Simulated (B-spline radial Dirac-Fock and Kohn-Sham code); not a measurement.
## Md⁵⁺: non-radiative channels of the N6 vacancy

System: the Md⁵⁺ ion, [Rn] 5f10.

Model: one-electron (LDA, Dirac) transition rates at Dirac-Fock energies. Program: a B-spline atomic structure program. Kinetic energies are configuration averages from the vacuum level; the two-hole energies are estimated from single-hole states.

```
transition  kinetic energy (eV)  width (meV)  share (%)
   N6-O1O6                42.70         62.5        8.3
   N6-O1O7                45.34         14.5        1.9
   N6-O3O4                72.38         43.4        5.7
   N6-O2P1                75.07         6.66        0.9
   N6-O3O5                89.60         30.7        4.1
   N6-O2P2                106.5         3.81        0.5
   N6-O2P3                127.7         6.13        0.8
   N6-O2O6                129.4         58.2        7.7
   N6-O2O7                131.7         12.0        1.6
   N6-O4O4                201.5         3.92        0.5
   N6-O4O5                216.8         10.5        1.4
   N6-O3O6                232.0         88.7       11.7
   N6-O5O5                232.8         2.79        0.4
   N6-O3O7                234.9         4.76        0.6
   N6-O4P2                337.7         2.94        0.4
   N6-O4O6                361.9         79.5       10.5
   N6-O4O7                363.7         8.13        1.1
   N6-O5O6                376.7          120       15.8
   N6-O5O7                379.9         3.04        0.4
   N6-O6P1                464.6         11.2        1.5
   N6-O6P2                495.6         10.6        1.4
   N6-O6P3                516.8         15.3        2.0
   N6-O6O6                519.8         52.1        6.9
   N6-O6O7                522.4         85.8       11.4
```

The listed channels hold 98 % of the non-radiative rate. Summed by principal shells, of 0.756 eV in all: NOO 90.1 %, NOP 9.8 %.

Values without a named source are computed, but for edge energies of neutral atoms, which are taken from tables.
